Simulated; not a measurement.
Reaction (cleavage of the Al–Si bond): `C[Si](C)(C)[Al]([F])[Cl]` + CH₃OH → `C[O][Al]([F])[Cl]` + `C[SiH](C)C`

Program: an electronic-structure code. Geometries: PBE0-D4/def2-TZVP. ΔE: electronic, gas phase. CCSD(T)/CBS adds triple-zeta CCSD(T) − MP2 to the extrapolated MP2 energy (def2 sets, frozen cores). This one scheme is used for every species. DFT in def2-TZVPP. B3LYP here is the variant with VWN-RPA as its local correlation; programs differ in this. One conformer a species, not always the lowest.

`C[Si](C)(C)[Al]([F])[Cl]`:

Z-matrix (Å, degrees):
```
C
Si 1 1.877
H 1 1.094 2 110.2
H 1 1.092 2 111.4 3 119.9
H 1 1.092 2 111.4 3 -119.9
C 2 1.880 1 110.0 3 60.2
C 2 1.880 1 110.0 3 -60.1
Al 2 2.452 1 109.0 3 -180.0
H 6 1.093 2 111.7 1 57.9
H 6 1.092 2 111.5 1 178.9
H 6 1.095 2 109.8 1 -61.6
H 7 1.093 2 111.7 1 -57.9
H 7 1.092 2 111.5 1 -178.9
H 7 1.095 2 109.8 1 61.6
F 8 1.651 2 121.8 1 -179.8
Cl 8 2.102 2 123.2 1 0.2
```

CH₃OH:

Cartesian coordinates in Å:
```
C 0.276 -0.171 -0.147
O -0.497 0.934 0.262
H 1.170 0.226 -0.629
H -0.249 -0.804 -0.872
H 0.593 -0.794 0.698
H -1.293 0.609 0.688
```

`C[O][Al]([F])[Cl]`:

Z-matrix (Å, degrees):
```
C
O 1 1.402
H 1 1.096 2 112.4
H 1 1.094 2 109.7 3 -120.6
H 1 1.094 2 109.7 3 120.6
Al 2 1.663 1 136.1 3 -0.2
Cl 6 2.077 2 121.9 1 -0.2
F 6 1.635 2 119.1 1 179.9
```

`C[SiH](C)C`:

Cartesian coordinates in Å:
```
C 0.327 0.208 -1.737
Si 0.457 -0.133 0.101
C -0.692 -1.531 0.587
C 0.053 1.413 1.080
H 1.006 1.010 -2.038
H 0.577 -0.680 -2.321
H -0.689 0.511 -2.006
H 1.861 -0.540 0.412
H -1.733 -1.271 0.375
H -0.612 -1.753 1.654
H -0.455 -2.445 0.037
H 0.727 2.232 0.820
H -0.970 1.744 0.881
H 0.143 1.234 2.155
```

CCSD(T)/CBS gives -126.1 kJ/mol.

Problem. Another level gave -125.1 kJ/mol. Which?
A. PBE/def2-TZVPP
B. B3LYP-D4/def2-TZVPP
C. BHLYP-D4/def2-TZVPP
D. PBE0/def2-TZVPP

Solution. B. B3LYP-D4 -125.1, PBE -103.6, PBE0 -111.1, BHLYP-D4 -133.1 kJ/mol.

Largest T1 diagnostic among the species: 0.011.

From BLYP to BHLYP (50 % exact exchange), in def2-TZVPP and without D4, ΔE moves by −14.5 kJ/mol. The D4 term adds +4.6 kJ/mol with B3LYP and +3.2 kJ/mol with PBE0; it sums over pairs of atoms, weighted by their polarisabilities, and B3LYP, whose exchange is more repulsive, gets the larger term.

CCSD(T)/CBS has its own doubt, a few kJ/mol and more with outer-core shells, so smaller differences from it don't rank the levels.

Wall times of runs on species here (6 to 16 atoms): PBE0-D4/def2-TZVPP single point (4 runs), 1.2 to 4.7 s each on 2 to 4 threads, plus one NVIDIA H100 GPU for one of the runs; B3LYP-D4/def2-TZVPP single point (4 runs), 1.6 to 8 s each on 2 to 4 threads, plus one NVIDIA H100 GPU for one of the runs; PBE0-D4/def2-TZVP relaxation (4 runs), 6 to 35 s each on 2 to 4 threads, plus one NVIDIA H100 GPU for one of the runs; PBE0-D4/def2-TZVP vibrational analysis (4 runs), 29 s to 4.1 min each on 2 to 4 threads, plus one NVIDIA H100 GPU for one of the runs. The processor wasn't recorded. Some GPUs were shared, and the program was a development build.
